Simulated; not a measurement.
Results of a calculation; reference values are marked as such.
Q: Level of theory: Dirac Kohn-Sham, PBE, spin-unpolarised, spherical densities, finite nucleus; open shells fill j = l - 1/2 first; Fermi nuclear charge, rms radius of each element as measured or else 0.836 A^(1/3) + 0.57 fm (a radial shooting solver on a logarithmic mesh with Libxc functionals). Each species is in its NIST ground configuration. Rank Lu+, Lr+, Sc+ by radius at which the density is 0.001 e/bohr^3 (bohr), largest first.

A: Lu+ 4.63, Lr+ 4.57, Sc+ 4.27.

Timing: 6 timed runs behind this took 0.08 to 0.24 s of wall time each (median 0.2 s), on one thread (processor not recorded).
